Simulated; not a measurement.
Results of a calculation; reference values are marked as such.
As IV, configuration [Ar] 3d10 4s2 (the NIST ground configuration). Code: a radial shooting solver on a logarithmic mesh with Libxc functionals. Model: Dirac Kohn-Sham, BLYP, spin-unpolarised, spherical densities, point nucleus.

Normalised radial functions P(r) = r R(r) (large component), r in bohr:

```
   r/bohr * 2p3/2, o 3p3/2, + 3d5/2 (the largest magnitude, 2.31, reaches the edge; | marks zero, & curves that meet)
 0.001515                             &
 0.001973                             &
  0.00259                             &
 0.003372                             &
 0.004391                             &
 0.005718                             &
 0.007505                             &*
 0.009773                             &*
  0.01273                             +o*
  0.01657                             +o *
  0.02175                             + o *
  0.02832                             + o   *
  0.03688                             +  o     *
  0.04841                             +    o       *
  0.06303                             |+     o         *
  0.08207                             |+      o             *
   0.1069                             |  +     o                *
   0.1403                             |   +   o                  *
   0.1827                             |   o  +                 *
   0.2378                           o |        +          *
   0.3097                     o       |           +*
   0.4065               o             |     *       +
   0.5293             o               | *           +
   0.6893               o             |*          +
   0.8975                    o        *         +
    1.178                        o    *     +
    1.534                           o *  +
    1.997                             & +
    2.622                             &
    3.414                             &
    4.445                             &
    5.788                             &
```

2p3/2: eigenvalue -1326.3 eV, 0 radial nodes, <r> = 0.178 bohr, 90 % of the charge inside 0.291 bohr. 3p3/2: eigenvalue -166.17 eV, 1 radial node at r = 0.224 bohr, <r> = 0.620 bohr, 90 % of the charge inside 0.952 bohr. 3d5/2: eigenvalue -74.493 eV, 0 radial nodes, <r> = 0.674 bohr, 90 % of the charge inside 1.13 bohr.

Run time: the run behind this needed 0.09 s of wall time on one thread (processor not recorded).
